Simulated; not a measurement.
Values are calculated unless marked as measured or tabulated.
Species: Pu36+. Configuration: [Kr] 4d10 4f12 (the NIST ground configuration). Code: a radial shooting solver on a logarithmic mesh with Libxc functionals. Model: Dirac Kohn-Sham, LB94 model potential, spin-unpolarised, spherical densities, finite nucleus; open shells fill j = l - 1/2 first; Fermi nuclear charge, rms radius 5.8948 fm.

Radial electron density D(r) = 4 pi r^2 rho(r):

r (bohr)  D(r) (e/bohr)
0.001585          45.33
0.002015          59.38
0.002582          76.63
0.003283          95.32
0.004173          114.5
0.005305          131.6
0.006798          143.8
0.008642          147.6
0.01099           142.8
0.01397           133.6
0.0179            128.7
0.02275           137.5
0.02892           159.5
0.03677           179.5
0.04712           177.4
0.0599            156.1
0.07614           147.2
0.0968            165.8
0.124             173.0
0.1577            137.1
0.2005            105.6
0.2548            114.1
0.3266            110.2
0.4151            65.22
0.5278            21.32
0.6709            3.519
0.8597           0.2322
1.093          0.006029

D(r) has 4 maxima, at r = 0.00850, 0.0408, 0.115, 0.285 bohr, and minima at 0.0176, 0.0726, 0.210 bohr, inside which lie 2.09, 10.93, 30.72 electrons.

Time and hardware: the calculation behind this needed 0.13 s (wall time) on one thread (processor not recorded).
